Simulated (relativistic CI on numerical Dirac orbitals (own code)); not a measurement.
What each ingredient does to the levels of Cf XXI

Base calculation: Dirac-Coulomb-Breit CI, orbitals from a KLI potential per configuration, model QED, unscaled Slater integrals.

Configuration list (outside the closed core [Kr] 4d10 4f14): 5s2.5p6.5d10, 5s2.5p6.5d9.5f, 5s2.5p6.5d9.6s, 5s2.5p6.5d9.5g, 5s2.5p6.5d9.6p, 5s2.5p5.5d10.5f, 5s2.5p6.5d9.6d, 5s2.5p5.5d10.5g, 5s.5p6.5d10.5f. Double excitations out of closed p, d and f shells are left out; levels of such configurations are missing from the list, as are those of other unlisted configurations, and high levels can miss mixing partners.

Variants: (1) configuration mixing switched off; (2) non-relativistic limit. Shifts of the energy above 5s2.5p6.5d10 1S_0, in cm⁻¹, for the lowest level and the first level of each name with at least 55 % of one term (blank where a level changes its place among those of its configuration and J or its character, or is not in the variant):

| Level | Base | Δ(1) | Δ(2) |
| --- | --- | --- | --- |
| 5s2.5p6.5d10 1S_0 | 0 | 0 | 0 |
| 5s2.5p6.5d9.6s 3D_3 | 972658 | +264 | +410882 |
| 5s2.5p6.5d9.5f 3P°_0 | 1061174 | +8 | +7617 |
| 5s2.5p6.5d9.5f 3P°_1 | 1073486 | +75 | -4695 |
| 5s2.5p6.5d9.6s 3D_1 | 1089763 | +316 | +293777 |
| 5s2.5p6.5d9.5f 3H°_5 | 1095392 | +1458 | -2280 |
| 5s2.5p6.5d9.5f 3H°_6 | 1107640 | +1829 | -14528 |
| 5s2.5p6.5d9.5f 3F°_3 | 1110094 | +862 | +2504 |
| 5s2.5p6.5d9.5f 3F°_4 | 1131929 | +718 | -19331 |
| 5s2.5p6.5d9.5f 3G°_5 | 1140875 | +491 |  |
| 5s2.5p6.5d9.5f 3D°_1 | 1164263 | +231 | -50383 |
| 5s2.5p6.5d9.5f 3H°_4 | 1207854 | +1118 |  |
| 5s2.5p6.5d9.5f 3G°_3 | 1242250 | -948 | -111930 |
| 5s2.5p6.5d9.6p 3F°_2 | 1350983 | -530 | +241141 |

At this charge energies of transitions that change n are usually good to better than 1 %, and those within a shell (Δn = 0) to a few per cent.

Ionisation energy from the two ground configurations alone: base 536.063 eV. The NIST ASD value (theoretical) is 536 eV.

LS names give the leading component of a level, which can be under half, so a name can repeat, a term be missing and a line seem to break the LS rules.

Timing: 3 timed runs behind this took 0.95 to 1.4 s of wall time each, on one thread of Intel Xeon Platinum 8259CL (Skylake/Cascade Lake). The hosts were shared with other jobs, which can slow a run.
